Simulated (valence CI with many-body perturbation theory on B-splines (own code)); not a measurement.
**Cn¹⁰⁵⁺: electric-dipole lines**

Computed by valence CI with perturbative core correlation (CI+MBPT): five valence electrons over a frozen Dirac-Fock core [He], radial functions for each j: 9 s, 9 p, 8 d, 6 f, 3 g, 1 h, with the one-electron correlation potential Σ1 (screened to all orders), the two-electron term Σ2, the three-electron term Σ3, Breit, model QED; selected single and double excitations, second order for the rest (own B-spline code, finite nucleus).

No measured spectrum was set against this ion. As an estimate, large intervals hold to a few tenths of a per cent, small ones and those within an open d or f shell to about a per cent. Among the levels kept, up to 1700 cm⁻¹ of a level comes from second order outside the variational space, and about a tenth of that is noise between levels of different J, which matters for small intervals. The start configuration was taken from a lighter ion of the sequence.

Lines 151 to 200 of 264 in falling wavelength, among levels below 2510.7 Ry, chosen from the strongest by gf and those to the six lowest levels. Wavelengths and rates use the calculated energies. Electric multipoles are in the length gauge, E1 and E2 with the static RPA response of the core. Weak lines are less certain than strong ones. Lines between different terms over intervals too small for the method are left out, as are lines whose strength nearly cancels.

Levels are named by their leading jj configuration (3d3/2^4 stands for four electrons in 3d with j = 3/2), which in mixed levels can hold well under half, so a name can repeat and another be missing. Letters in brackets count levels of one name in rising energy.

```
λ vac (nm)                               Upper                       Lower   A (s⁻¹)  S (a.u.) with core polarisation  S without
    0.1040      (2s 2p1/2^2 2p3/2 3p1/2) J=1/2  (2s^2 2p1/2^2 3p1/2) J=1/2  1.25e+15                         1.39e-03   1.39e-03
    0.1040  (2s 2p1/2^2 2p3/2 3p1/2) J=3/2 [b]  (2s^2 2p1/2^2 3p1/2) J=1/2  1.23e+15                         2.73e-03   2.73e-03
    0.1040         (2s 2p1/2^2 2p3/2 3s) J=1/2     (2s^2 2p1/2^2 3s) J=1/2  1.24e+15                         1.38e-03   1.38e-03
    0.1037     (2s 2p1/2^2 2p3/2 3s) J=3/2 [b]     (2s^2 2p1/2^2 3s) J=1/2  1.15e+15                         2.54e-03   2.55e-03
    0.1037          (2s 2p1/2^2 2p3/2^2) J=1/2  (2s^2 2p1/2^2 2p3/2) J=3/2  9.65e+14                         1.06e-03   1.06e-03
    0.1037          (2s 2p1/2^2 2p3/2^2) J=3/2  (2s^2 2p1/2^2 2p3/2) J=3/2  1.89e+15                         4.16e-03   4.16e-03
    0.1032        (2s 2p1/2 2p3/2^3) J=3/2 [b]  (2s^2 2p1/2 2p3/2^2) J=5/2  1.52e+15                         3.30e-03   3.30e-03
    0.1031        (2s 2p1/2 2p3/2^3) J=3/2 [b]  (2s^2 2p1/2 2p3/2^2) J=3/2  9.40e+13                         2.03e-04   2.04e-04
    0.1031            (2s 2p1/2 2p3/2^3) J=1/2  (2s^2 2p1/2 2p3/2^2) J=3/2  1.61e+15                         1.74e-03   1.74e-03
    0.1025             (2p1/2^2 2p3/2^3) J=3/2  (2s 2p1/2^2 2p3/2^2) J=5/2  4.87e+14                         1.04e-03   1.04e-03
    0.1021          (2s^2 2p1/2^2 3d5/2) J=5/2  (2s^2 2p1/2 2p3/2^2) J=5/2  3.69e+09                         1.16e-08   1.17e-08
    0.1020          (2s^2 2p1/2^2 3d5/2) J=5/2  (2s^2 2p1/2 2p3/2^2) J=3/2  1.31e+09                         4.11e-09   4.10e-09
   0.08688             (2s^2 2p1/2^2 5s) J=1/2  (2s^2 2p1/2^2 3p1/2) J=1/2  6.04e+13                         3.91e-05   3.91e-05
   0.08554          (2s^2 2p1/2^2 5p1/2) J=1/2     (2s^2 2p1/2^2 3s) J=1/2  3.27e+14                         2.02e-04   2.02e-04
   0.07221          (2s^2 2p1/2^2 4p1/2) J=1/2  (2s 2p1/2^2 2p3/2^2) J=1/2  1.08e+11                         4.00e-08   4.00e-08
   0.06968             (2s^2 2p1/2^2 4s) J=1/2  (2s^2 2p1/2 2p3/2^2) J=1/2  3.10e+10                         1.04e-08   1.04e-08
   0.06919             (2s^2 2p1/2^2 4s) J=1/2  (2s^2 2p1/2 2p3/2^2) J=3/2  7.74e+10                         2.53e-08   2.53e-08
   0.06733      (2s^2 2p1/2 2p3/2 3p1/2) J=1/2  (2s 2p1/2^2 2p3/2^2) J=1/2  1.32e+11                         3.97e-08   3.97e-08
   0.06733  (2s^2 2p1/2 2p3/2 3p1/2) J=3/2 [a]  (2s 2p1/2^2 2p3/2^2) J=1/2  3.59e+11                         2.16e-07   2.16e-07
   0.06700          (2s^2 2p1/2^2 4p3/2) J=3/2  (2s 2p1/2^2 2p3/2^2) J=1/2  7.94e+08                         4.72e-10   4.71e-10
   0.06682  (2s^2 2p1/2 2p3/2 3p1/2) J=3/2 [b]  (2s 2p1/2^2 2p3/2^2) J=1/2  1.23e+13                         7.26e-06   7.25e-06
   0.06660  (2s^2 2p1/2 2p3/2 3p1/2) J=3/2 [a]  (2s 2p1/2^2 2p3/2^2) J=5/2  5.23e+11                         3.05e-07   3.05e-07
   0.06658      (2s^2 2p1/2 2p3/2 3p1/2) J=5/2  (2s 2p1/2^2 2p3/2^2) J=5/2  9.28e+11                         8.11e-07   8.11e-07
   0.06627          (2s^2 2p1/2^2 4p3/2) J=3/2  (2s 2p1/2^2 2p3/2^2) J=5/2  2.62e+11                         1.50e-07   1.50e-07
   0.06609  (2s^2 2p1/2 2p3/2 3p1/2) J=3/2 [b]  (2s 2p1/2^2 2p3/2^2) J=5/2  2.05e+13                         1.17e-05   1.17e-05
   0.06601         (2s 2p1/2^2 2p3/2 3s) J=5/2  (2s 2p1/2^2 2p3/2^2) J=3/2  7.12e+13                         6.06e-05   6.06e-05
   0.06578     (2s 2p1/2^2 2p3/2 3s) J=3/2 [a]  (2s 2p1/2^2 2p3/2^2) J=3/2  1.47e+14                         8.28e-05   8.28e-05
   0.06577     (2s 2p1/2^2 2p3/2 3s) J=3/2 [a]  (2s 2p1/2^2 2p3/2^2) J=1/2  7.13e+14                         4.00e-04   4.00e-04
   0.06550     (2s^2 2p1/2 2p3/2 3s) J=3/2 [a]  (2s^2 2p1/2 2p3/2^2) J=1/2  2.79e+12                         1.55e-06   1.55e-06
   0.06544         (2s^2 2p1/2 2p3/2 3s) J=1/2  (2s^2 2p1/2 2p3/2^2) J=1/2  7.34e+14                         2.03e-04   2.03e-04
   0.06541     (2s^2 2p1/2 2p3/2 3s) J=3/2 [b]  (2s^2 2p1/2 2p3/2^2) J=1/2  7.31e+14                         4.04e-04   4.04e-04
   0.06537         (2s 2p1/2^2 2p3/2 3s) J=1/2  (2s 2p1/2^2 2p3/2^2) J=3/2  1.83e+15                         5.04e-04   5.03e-04
   0.06536         (2s 2p1/2^2 2p3/2 3s) J=1/2  (2s 2p1/2^2 2p3/2^2) J=1/2  7.46e+14                         2.06e-04   2.06e-04
   0.06529         (2s 2p1/2^2 2p3/2 3s) J=5/2  (2s 2p1/2^2 2p3/2^2) J=5/2  1.03e+15                         8.51e-04   8.51e-04
   0.06527     (2s 2p1/2^2 2p3/2 3s) J=3/2 [b]  (2s 2p1/2^2 2p3/2^2) J=3/2  9.85e+14                         5.41e-04   5.41e-04
   0.06526     (2s 2p1/2^2 2p3/2 3s) J=3/2 [b]  (2s 2p1/2^2 2p3/2^2) J=1/2  1.20e+11                         6.56e-08   6.55e-08
   0.06526             (2s^2 2p1/2^2 3s) J=1/2  (2s^2 2p1/2^2 2p3/2) J=3/2  2.18e+15                         5.99e-04   5.99e-04
   0.06510     (2s^2 2p1/2 2p3/2 3s) J=3/2 [a]  (2s^2 2p1/2 2p3/2^2) J=5/2  1.70e+14                         9.24e-05   9.23e-05
   0.06507     (2s 2p1/2^2 2p3/2 3s) J=3/2 [a]  (2s 2p1/2^2 2p3/2^2) J=5/2  1.65e+15                         8.99e-04   8.99e-04
   0.06507         (2s^2 2p1/2 2p3/2 3s) J=5/2  (2s^2 2p1/2 2p3/2^2) J=5/2  1.03e+15                         8.39e-04   8.39e-04
   0.06506     (2s^2 2p1/2 2p3/2 3s) J=3/2 [a]  (2s^2 2p1/2 2p3/2^2) J=3/2  9.39e+14                         5.10e-04   5.10e-04
   0.06503         (2s^2 2p1/2 2p3/2 3s) J=5/2  (2s^2 2p1/2 2p3/2^2) J=3/2  7.32e+13                         5.96e-05   5.96e-05
   0.06501     (2s^2 2p1/2 2p3/2 3s) J=3/2 [b]  (2s^2 2p1/2 2p3/2^2) J=5/2  1.59e+15                         8.63e-04   8.63e-04
   0.06500         (2s^2 2p1/2 2p3/2 3s) J=1/2  (2s^2 2p1/2 2p3/2^2) J=3/2  1.83e+15                         4.96e-04   4.96e-04
   0.06498     (2s^2 2p1/2 2p3/2 3s) J=3/2 [b]  (2s^2 2p1/2 2p3/2^2) J=3/2  2.41e+14                         1.30e-04   1.30e-04
   0.06496          (2s^2 2p1/2^2 4f5/2) J=5/2  (2s 2p1/2^2 2p3/2^2) J=5/2  8.33e+10                         6.76e-08   6.76e-08
   0.06457     (2s 2p1/2^2 2p3/2 3s) J=3/2 [b]  (2s 2p1/2^2 2p3/2^2) J=5/2  1.01e+14                         5.38e-05   5.38e-05
   0.06454          (2s^2 2p1/2^2 4f7/2) J=7/2  (2s 2p1/2^2 2p3/2^2) J=5/2  3.15e+11                         3.34e-07   3.35e-07
   0.06433          (2s^2 2p1/2^2 4d3/2) J=3/2  (2s^2 2p1/2 2p3/2^2) J=1/2  1.24e+11                         6.49e-08   6.49e-08
   0.06395          (2s^2 2p1/2^2 4d3/2) J=3/2  (2s^2 2p1/2 2p3/2^2) J=5/2  1.75e+11                         9.05e-08   9.05e-08
```

Cost: the calculation behind this took 3 min of wall time on one thread of AMD EPYC 7R43 (Zen 3). The host was shared with other jobs.
